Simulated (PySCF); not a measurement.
Si(Cl)2(NCO)(OH) (CHCl2NO2Si), SMILES N([Si](O)(Cl)Cl)=C=O. Atoms are numbered in the order given.

```xyz
8

O      3.3834    -1.0756    -0.4638
C      2.2495    -0.8100    -0.4680
N      1.0773    -0.5466    -0.5031
Si    -0.5099    -0.0415    -0.1573
O     -1.6026    -0.7726    -1.1298
Cl    -0.5759     1.9883    -0.3776
Cl    -0.9874    -0.5387     1.7515
H     -1.5704    -0.5898    -2.0751
```

Geometry optimised at ωB97X-D3(BJ)/def2-SVP. This is a generated structure with no PubChem entry under its InChIKey; it may be hypothetical. The values are those of a single conformer.

All values below come from PBE0/def2-TZVP run with PySCF.

ESP charges are fitted to the potential on shells at 1.4 to 2.0 van der Waals radii. Atomic charges (e):

```tsv
atom	Mulliken	meta-Löwdin	ESP fit
O1	[?]	-0.33	-0.32
C2	[?]	0.53	0.50
N3	-0.24	-0.54	-0.25
Si4	0.67	1.25	0.20
O5	-0.48	-0.74	-0.49
Cl6	[?]	-0.28	-0.07
Cl7	[?]	-0.26	-0.01
H8	0.34	0.37	0.44
```

### Question
Fill in the missing entries. (The exact figures need the calculation; the answer reports its results.)

### Answer

- O1, Mulliken: -0.20
- C2, Mulliken: 0.30
- Cl6, Mulliken: -0.20
- Cl7, Mulliken: -0.18

### Question
Give the Mayer and Wiberg (Löwdin basis) orders of the bonds. (The exact figures need the calculation; the answer reports its results.)

### Answer

```tsv
bond	Mayer	Wiberg
O1–C2	2.14	2.86
C2–N3	2.03	2.44
N3–Si4	1.11	1.31
Si4–O5	1.30	1.72
Si4–Cl6	1.19	1.83
Si4–Cl7	1.22	1.86
O5–H8	0.86	1.00
```
